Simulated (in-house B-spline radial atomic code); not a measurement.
How numerical settings move a run on Bh, [Rn] 5f14 6d5 7s2. Computed with a B-spline radial code for spherical atoms: Dirac-Hartree-Fock, average of configuration, Fermi nucleus of rms radius 5.97332 fm.

Command:
```bash
python run_scf.py task.json out
```
Settings of the sound reference run:
```
Z                107
electrons        107
configuration    [Rn] 5f14 6d5 7s2
hamiltonian      dirac
method           hf
spin_polarised   False
nucleus          fermi
rms_radius       5.973322
mass_number      270
atomic_mass      270.1334
speed_of_light   137.036
knot_spacing     0.22
spline_order     8
gauss_points     12
box_radius       50
max_iterations   70
damping          0.5
damped_steps     3
diis_vectors     10
tolerance        1e-08
start            Thomas-Fermi
```

Run time, properties included: 3.7 s on 1 thread of Arm Neoverse N1, on a shared host.

It converges in 11 iterations to -41769.927172 hartree, with 6d5/2 at -7.86121 eV. The other runs change the listed settings, some to values that make no sense; their results aren't properties of the atom or ion. Radii are in bohr (the nuclear one in fm), a minus after a letter asks for a j subshell, and «unchanged» means within 1e-8 hartree. The run stops when the residual is below 10 × tolerance × max(1, Z/10), or a noise floor if that is larger, and the energy moves by less than 1e-8 × √|E| hartree; so very loose and very tight tolerances often act alike.

```tsv
changed settings	outcome
electrons = 108, configuration = [Rn] 5f14 6d5 7s3, max_iterations = 75	stopped with error: shell 7s holds at most 2 electrons
box_radius = 5	converged in 10 iterations, energy +1.69e-01 hartree from the reference, 6d5/2 level +2.6e+00 eV (the program warns: 6d5/2 reaches the box edge; 6s1/2 reaches the box edge)
diis_vectors = 4	converged in 11 iterations, energy unchanged, 6d5/2 level +5.3e-06 eV
box_radius = 15	converged in 11 iterations, energy +2.07e-07 hartree from the reference, 6d5/2 level +2.7e-05 eV (the program warns: 6d5/2 reaches the box edge; 7s1/2 reaches the box edge)
spline_order = 3, max_iterations = 100, damped_steps = 0, start = bare nucleus	converged in 15 iterations, energy +1.92e+00 hartree from the reference, 6d5/2 level -2.4e-02 eV
knot_spacing = 2, max_iterations = 60, damped_steps = 0	stopped with error: index 1 is out of bounds for axis 0 with size 1
diis_vectors = 1	not converged after 70 iterations, last residual 3.6e-02, last energy +4.63e-02 hartree from the reference
box_radius = 2	converged in 10 iterations, energy +2.37e+01 hartree from the reference, 6d5/2 level +8.7e+01 eV (the program warns: 6d5/2 has a positive eigenvalue: unbound, held by the box; 6p3/2 has a positive eigenvalue: unbound, held by the box)
max_iterations = 60, damping = 0.2, diis_vectors = 0	converged in 31 iterations, energy unchanged, 6d5/2 level +6.6e-05 eV
electrons = 110, configuration = [Rn] 5f14 6d5 7s2 8s3, max_iterations = 60	stopped with error: shell 8s holds at most 2 electrons
diis_vectors = 0	converged in 20 iterations, energy unchanged, 6d5/2 level +3.2e-06 eV
box_radius = 7.5	converged in 10 iterations, energy +6.35e-03 hartree from the reference, 6d5/2 level +2.3e-01 eV (the program warns: 6d5/2 reaches the box edge; 6p3/2 reaches the box edge)
box_radius = 10	converged in 11 iterations, energy +2.28e-04 hartree from the reference, 6d5/2 level +1.5e-02 eV (the program warns: 6d5/2 reaches the box edge; 6d3/2 reaches the box edge)
diis_vectors = 2	converged in 12 iterations, energy unchanged, 6d5/2 level +9.8e-06 eV
```

(1) What happens with knot_spacing = 0.4, spline_order = 3, max_iterations = 60, diis_vectors = 20, tolerance = 0.0001?

(2) What happens with damping = 0.8?

(3) What happens with damping = 0.95?

(4) What happens with box_radius = 3?

## Answers

(1) Converged in 8 iterations, energy +2.64e+01 hartree from the reference, 6d5/2 level -3.6e-01 eV.

(2) Converged in 11 iterations, energy unchanged, 6d5/2 level -9.2e-07 eV.

(3) Converged in 12 iterations, energy unchanged, 6d5/2 level +2.6e-05 eV.

(4) Converged in 10 iterations, energy +3.17e+00 hartree from the reference, 6d5/2 level +2.0e+01 eV (the program warns: 6d5/2 has a positive eigenvalue: unbound, held by the box; 6d3/2 has a positive eigenvalue: unbound, held by the box).
